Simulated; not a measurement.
Reactions of CH$_{7}$FO$_{3}$Si$_{2}$, SMILES `C[SiH](O)O[SiH](O)F`.

Isolated molecules relaxed with PBE0-D4/def2-TZVP; ΔE leaves out vibrations. CCSD(T)/CBS adds triple-zeta CCSD(T) − MP2 to the extrapolated MP2 energy (def2 sets, frozen cores). This one scheme is used for every species. DFT in def2-TZVPP. def2 core potentials past Kr. For I, Se outer-core shells are correlated without core-valence functions, which leaves a few kJ/mol of doubt a bond. Scalar relativity is left out up to krypton. One conformer a species, not always the lowest.

```json
{"reaction": "`C[Si@H](O)O[Si@@H](O)F` + `O[SiH](O)O` → `O[SiH](O)O[SiH](O)F` + `C[SiH](O)O`", "ωB97X-V (kJ/mol)": "4"}
{"reaction": "`C[Si@H](O)O[Si@@H](O)F` + CH₃SH → `C[SiH](O)CS` + `O[SiH](O)F`", "ωB97X-V (kJ/mol)": "134"}
{"reaction": "`C[Si@H](O)O[Si@@H](O)F` + `C=N` → `C=N[SiH](O)F` + `C[SiH](O)O`", "ωB97X-V (kJ/mol)": "90"}
{"reaction": "`C[Si@H](O)O[Si@@H](O)F` + NH₃ → `C[SiH](N)O` + `O[SiH](O)F`", "ωB97X-V (kJ/mol)": "74"}
{"reaction": "`C[Si@H](O)O[Si@@H](O)F` + H–F → `O[SiH](F)F` + `C[SiH](O)O`", "ωB97X-V (kJ/mol)": "-19"}
{"reaction": "`C[Si@H](O)O[Si@@H](O)F` + CH₃OH → `CO[SiH](C)O` + `O[SiH](O)F`", "ωB97X-V (kJ/mol)": "24"}
{"reaction": "`C[Si@H](O)O[Si@@H](O)F` + H₂O → `C[SiH](O)O` + `O[SiH](O)F`", "ωB97X-V (kJ/mol)": "23"}
{"reaction": "`C[Si@H](O)O[Si@@H](O)F` + `CI` → `C[SiH](O)I` + `CO[SiH](O)F`", "ωB97X-V (kJ/mol)": "88"}
{"reaction": "`C[Si@H](O)O[Si@@H](O)F` + `N[SiH](O)Cl` → `O[Si@H](F)N[Si@H](O)Cl` + `C[SiH](O)O`", "ωB97X-V (kJ/mol)": "57"}
{"reaction": "`C[Si@H](O)O[Si@@H](O)F` + dimethyl selenide → `C[Se][SiH](O)F` + `CO[SiH](C)O`", "ωB97X-V (kJ/mol)": "131"}
```

**Question.** Give the CCSD(T)/CBS values in the same order. (Best estimate.)

**Answer.** The program gave: 4, 132, 92, 75, -15, 24, 27, 96, 57, 137 kJ/mol.

Largest T1 diagnostic: 0.013, for `C=N[SiH](O)F`.

Wall-clock times of runs on species here (2 to 14 atoms): PBE0-D4/def2-TZVPP single point (23 runs), 0.15 to 14 s each on 2 to 4 threads, plus one NVIDIA H100 GPU for 4 of the runs; PBE0-D4/def2-TZVP vibrational analysis (16 runs), 0.8 s to 5.1 min each on 2 to 4 threads. They ran on various AMD EPYC, Arm Neoverse and Intel Xeon processors (where recorded). Some hosts and some GPUs were shared with other jobs. The program was a development build.
